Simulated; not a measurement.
In+, configuration [Kr] 4d10 5s1.75 5p0.25 (fractional occupations, a model configuration). Method: Dirac Kohn-Sham, LDA (Slater exchange, Perdew-Wang correlation), spin-unpolarised, spherical densities, finite nucleus; open shells are shared between the two j in proportion to 2j + 1; Fermi nuclear charge, rms radius 4.6156 fm; computed with a radial shooting solver on a logarithmic mesh with Libxc functionals.

Normalised radial functions P(r) = r R(r) (large component), r in bohr:

r	4p3/2	5p1/2	6s1/2
0.001023	0.0007	0.0006	0.0070
0.001398	0.0012	0.0009	0.0091
0.001925	0.0022	0.0014	0.0120
0.002631	0.0041	0.0022	0.0154
0.003594	0.0073	0.0034	0.0196
0.00491	0.0131	0.0054	0.0244
0.006761	0.0236	0.0089	0.0297
0.009237	0.0409	0.0143	0.0343
0.01262	0.0695	0.0229	0.0372
0.01724	0.1145	0.0359	0.0361
0.02374	0.1824	0.0548	0.0279
0.03243	0.2697	0.0780	0.0106
0.04431	0.3643	0.1017	-0.0156
0.06102	0.4287	0.1147	-0.0452
0.08336	0.3909	0.0982	-0.0611
0.1139	0.1829	0.0356	-0.0445
0.1556	-0.1923	-0.0671	0.0109
0.2143	-0.5712	-0.1596	0.0763
0.2927	-0.6125	-0.1489	0.0840
0.3999	-0.1284	0.0034	0.0002
0.5463	0.6509	0.2058	-0.1133
0.7523	1.1605	0.2656	-0.1251
1.028	1.0469	0.0745	0.0145
1.404	0.5931	-0.2597	0.1934
1.918	0.2135	-0.5419	0.2491
2.642	0.0435	-0.6323	0.0918
3.609	0.0047	-0.5066	-0.2031
4.93	0.0002	-0.2773	-0.4331
6.79	0.0000	-0.0923	-0.4267
9.276	0.0000	-0.0174	-0.2451
12.67	0.0000	-0.0015	-0.0804
17.31	0.0000	0.0000	-0.0133

4p3/2: eigenvalue -83.905 eV, 2 radial nodes at r = 0.134, 0.422 bohr, <r> = 0.932 bohr, 90 % of the charge inside 1.38 bohr. 5p1/2: eigenvalue -9.225 eV, 3 radial nodes at r = 0.128, 0.398, 1.11 bohr, <r> = 3.05 bohr, 90 % of the charge inside 4.57 bohr. 6s1/2 (empty): eigenvalue -3.759 eV, 5 radial nodes at r = 0.0372, 0.148, 0.400, 1.00, 2.93 bohr, <r> = 6.34 bohr, 90 % of the charge inside 9.18 bohr.

The calculation behind this took 0.2 s on one thread of Arm Neoverse N1. The host was shared with other jobs.
